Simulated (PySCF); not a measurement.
One of the candidates below gave these computed data.

All candidates are C5H9F3.

| technique | computed result |
| --- | --- |
| Rotational structure | rotational constants A, B, C: 3.130, 1.413, 1.220 GHz [GFN2-xTB] |
| NMR, other nuclei | isotropic shieldings of nuclei other than C and H, by class: 266 (3 F) ppm [GIAO PBE0/pcSseg-1] |
| UV, strongest line | among the 8 lowest singlet transitions: S8 at 10.03 eV (124 nm, f = 0.053) [TDDFT PBE0/def2-SVPD] |
| 13C NMR | chemical shifts (computed TMS as zero) by class: 137.6 (1 C), 45.0 (1 C), 26.1 (1 C), 13.4 (1 C), 13.3 (1 C) ppm [GIAO PBE0/pcSseg-1] |
| Polarisability | 63.4 au [PBE0/def2-SVPD] |
| UV, first state | lowest singlet excitation: 9.11 eV (136 nm, f = 0.002) [TDDFT PBE0/def2-SVPD] |

Gas-phase values; electronic properties from PySCF, density fitting. Levels stand in brackets. The structure is a single GFN2-xTB conformer in the gas phase; no vibrational or solvent corrections. Each NMR value is the plain mean over a class of atoms that symmetry, rotation or inversion makes alike.

Question: Which candidate is it?
A. `CC[C@H](C)C(F)(F)F`
B. `CC(C)(CF)C(F)F`
C. `CCCCC(F)(F)F`

Answer: A. It is `CC[C@H](C)C(F)(F)F`. Numbering: `[CH3:1][CH2:2][C@H:3]([CH3:4])[C:5]([F:6])([F:7])[F:8]`. Its formula, C5H9F3, gives 0 degrees of unsaturation, so no ring and no π bond. 5 carbons fall into 5 classes; from least to most shielded: CF3 carbon [C5] (137.6 ppm), sp3 CH carbon [C3] (45.0 ppm), chain CH2 carbon [C2] (26.1 ppm), methyl carbon [C1] (13.4 ppm), methyl carbon [C4] (13.3 ppm). The other shieldings belong to: 266 ppm, fluorine of a CF3 group [F6/F7/F8]. The optimised geometry has point group C1 and is an asymmetric top.

The others, at the same levels:
- `CC(C)(CF)C(F)F` fails: it has 4 carbon classes against 5; its computed 13C shifts are 123.8 (1 C), 90.5 (1 C), 43.9 (1 C), 17.5 (2 C) ppm, lowest singlet excitation is 8.76 eV (141 nm, f = 0.042) (against 9.11 eV) and rotational constant A is 2.459 GHz (against 3.130 GHz).
- `CCCCC(F)(F)F` fails: its computed lowest singlet excitation is 8.95 eV (139 nm, f = 0.000) (against 9.11 eV), rotational constant A is 4.585 GHz (against 3.130 GHz) and smallest rotational constant is 0.857 GHz (against 1.220 GHz).

Each candidate is one conformer, not necessarily the lowest. Dipoles, sizes and rotational constants follow the conformer. The torsions of the flexible species, by atom-mapped SMILES:
- `[CH3:1][CH2:2][C@H:3]([CH3:4])[C:5]([F:6])([F:7])[F:8]`: C1–C2–C3–C4 -67°, C2–C3–C5–F6 -178°
- `[CH3:1][C:2]([CH3:3])([CH2:4][F:5])[CH:6]([F:7])[F:8]`: C1–C2–C4–F5 180°, C1–C2–C6–F7 -56°
- `[CH3:1][CH2:2][CH2:3][CH2:4][C:5]([F:6])([F:7])[F:8]`: C1–C2–C3–C4 -179°, C2–C3–C4–C5 180°, C3–C4–C5–F6 180°

Wall times with 17 atoms in the input: PBE0/pcSseg-1 NMR shielding (2 runs), 26 to 75 s each; TDDFT PBE0/def2-SVPD (3 runs), 63 to 76 s each. They ran on one thread of Intel Xeon at 2.5 GHz (where recorded). This isn't a like-for-like benchmark. Some hosts were shared with other jobs, which can slow a run.
